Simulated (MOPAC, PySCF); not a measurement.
C$_{4}$H$_{7}$NSi, SMILES `C/C([SiH3])=C\C#N`, neutral singlet in the gas phase. 

Cartesian coordinates (Å):
```xyz
13

C      0.2636     1.4185     0.1894
C     -0.0206    -0.0424    -0.0021
Si    -1.7551    -0.6621     0.3663
C      0.9101    -0.9146    -0.4229
C      2.2535    -0.5459    -0.7290
N      3.3422    -0.2593    -0.9792
H     -0.3996     2.0205    -0.4381
H      1.2948     1.6774    -0.0498
H      0.0632     1.7126     1.2235
H     -2.0893    -0.3715     1.7801
H     -1.8195    -2.1184     0.1144
H     -2.7241     0.0507    -0.4986
H      0.6808    -1.9656    -0.5541
```
Charge 0, spin multiplicity 1.

All levels are single points at this geometry (B3LYP-D3(BJ)/def2-TZVP); Pople sets use spherical d functions. Orbital energies aren't observables, and empty levels follow the basis.

B3LYP/3-21G in PySCF gives dipole (D) = 3.43.

Question: Estimate the dipole (D) from each of these levels: M06-2X/def2-TZVP in PySCF; B3LYP/6-311+G** in PySCF; B3LYP/6-31G* in PySCF; B3LYP/LANL2DZ in PySCF; PM7 in MOPAC.

Answer: 
```csv
level,dipole (D)
M06-2X/def2-TZVP in PySCF,3.93
B3LYP/6-311+G** in PySCF,3.96
B3LYP/6-31G* in PySCF,3.65
B3LYP/LANL2DZ in PySCF,4.06
PM7 in MOPAC,4.20
```
